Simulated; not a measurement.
Isolated molecules relaxed with PBE0-D4/def2-TZVP; ΔE leaves out vibrations. CBS: MP2 limit from def2 TZ/QZ plus the TZ coupled-cluster correction, frozen cores. DFT in def2-TZVPP. For Ga outer-core shells are correlated without core-valence functions, which leaves a few kJ/mol of doubt a bond. Scalar relativity is left out up to krypton. One conformer a species, not always the lowest. Close contacts that the SMILES don't draw, and that count in the energies: Cl···B 2.10 Å in `B[CH](Cl)[GaH][OH]`; Ga···Cl 2.52 Å in `B[CH](Cl)[GaH2]`.

Consider the redistribution: `B[CH](Cl)[GaH][OH]` + `N[SiH]1C[SiH2]1` → `B[CH](Cl)[GaH2]` + `N[Si]1(O)C[SiH2]1`.

(1) Is it downhill or uphill in electronic energy at CCSD(T)/CBS, and by how much? (Estimate.)

(2) What do these levels give: PBE, r2SCAN, SCS-MP2/def2-TZVPP, CCSD(T)/def2-TZVPP, SCS-MP2/def2-QZVPP, CCSD/CBS(def2)? (An estimate is asked.)

Largest T1 diagnostic among the species: 0.014.

Answers

(1) Computed: Downhill: ΔE = -67.9 kJ/mol.

(2) Computed: PBE -66.5, r2SCAN -76.0, SCS-MP2/def2-TZVPP -61.9, CCSD(T)/def2-TZVPP -65.2, SCS-MP2/def2-QZVPP -63.5, CCSD/CBS(def2) -68.1 kJ/mol.

The D4 term adds −3.6 kJ/mol with B3LYP and −1.9 kJ/mol with PBE0; it sums over pairs of atoms, weighted by their polarisabilities, and B3LYP, whose exchange is more repulsive, gets the larger term. In def2-TZVPP, CCSD(T) changes the Hartree–Fock value by +3.3 kJ/mol (the triples alone add +0.2 kJ/mol) and MP2 changes it by +4.9 kJ/mol.

B3LYP here is the variant with VWN-RPA as its local correlation; programs differ in this.

Wall times of runs on species here (9 to 12 atoms): PBE0-D4/def2-TZVPP single point (4 runs), 2.7 to 13 s each; MP2/def2-QZVPP single point (4 runs), 21 to 46 s each; PBE0-D4/def2-TZVP relaxation (4 runs), 36 s to 2.3 min each; PBE0-D4/def2-TZVP vibrational analysis (3 runs), 2.1 to 4.1 min each; CCSD(T)/def2-TZVPP single point (4 runs), 2 to 3.1 min each. They ran on 2 to 4 threads of various Arm Neoverse and Intel Xeon processors (where recorded). Some hosts were shared with other jobs. The program was a development build.
